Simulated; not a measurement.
Starting geometry of a relaxation: C3H10Al2 (intended: SMILES C[C](C)([AlH2])[AlH2]), torsions set: H6-C1-C2-Al4 = 60 deg, Al4-C2-C3-H9 = 180 deg, Al5-C2-Al4-H12 = 120 deg.

```xyz
15

C      0.1999    -0.0738     1.5487
C     -0.0247     0.0298     0.0358
C     -1.0993     1.0775    -0.2764
Al    -0.5799    -1.7603    -0.6979
Al     1.6983     0.5211    -0.8803
H      0.9968    -0.8149     1.7741
H      0.5055     0.9084     1.9702
H     -0.7322    -0.3991     2.0592
H     -0.8073     2.0730     0.1227
H     -1.2459     1.1696    -1.3743
H     -2.0699     0.7879     0.1812
H     -0.7410    -3.0036     0.2902
H     -0.8547    -1.9393    -2.2608
H      1.7813     1.8522    -1.7577
H      2.9731    -0.4285    -0.7345
```
Charge 0, spin multiplicity 1.

Method: PBE-D3(BJ)/def2-TZVP, restricted.

After 28 energy evaluations the energy has fallen by 55.6 kJ/mol and it rearranges. Against the intended bonding: Newly counted as bonds: Al4–Al5 (3.23 → 2.37 Å), Al4–H15 (3.79 → 1.79 Å), Al5–H13 (3.80 → 1.79 Å). The end point (C2v): minimum.

Final geometry:
Bond lengths (Å): C1–C2 1.530, C1–H6 1.102, C1–H7 1.106, C1–H8 1.106, C2–C3 1.530, C2–Al4 2.005, C2–Al5 2.005, C3–H9 1.106, C3–H10 1.102, C3–H11 1.106, Al4–Al5 2.367, Al4–H12 1.593, Al4–H13 1.794, Al4–H15 1.794, Al5–H13 1.794, Al5–H14 1.593, Al5–H15 1.794; angles (°): C2–C1–H6 113.0, C2–C1–H7 111.6, C2–C1–H8 111.6, H6–C1–H7 107.1, H6–C1–H8 107.1, H7–C1–H8 106.1, C1–C2–C3 110.9, C1–C2–Al4 117.2, C1–C2–Al5 117.3, C3–C2–Al4 117.3, C3–C2–Al5 117.2, Al4–C2–Al5 72.3, C2–C3–H9 111.6, C2–C3–H10 113.0, C2–C3–H11 111.6, H9–C3–H10 107.1, H9–C3–H11 106.1, H10–C3–H11 107.1, C2–Al4–Al5 53.8, C2–Al4–H12 149.9, C2–Al4–H13 86.5, C2–Al4–H15 86.5, Al5–Al4–H12 156.3, Al5–Al4–H13 48.7, Al5–Al4–H15 48.7, H12–Al4–H13 116.1, H12–Al4–H15 116.1, H13–Al4–H15 78.4, C2–Al5–Al4 53.8, C2–Al5–H13 86.5, C2–Al5–H14 149.9, C2–Al5–H15 86.5, Al4–Al5–H13 48.7, Al4–Al5–H14 156.3, Al4–Al5–H15 48.7, H13–Al5–H14 116.1, H13–Al5–H15 78.4, H14–Al5–H15 116.1, Al4–H13–Al5 82.5, Al4–H15–Al5 82.5.

The intended structure (SMILES C[C](C)([AlH2])[AlH2]) lies 42.8 kJ/mol higher at this level. On the way the run lingered on a plateau 49.0 kJ/mol above its end. Bonds are judged by distance (1.2 times the sum of covalent radii, 1.32 for bridging hydrogen, 1.5 where pieces are held stiffly; atoms across a flat four-ring of two O, N, S or halogen bridges, and doubly bridged s-block atoms, are not joined).
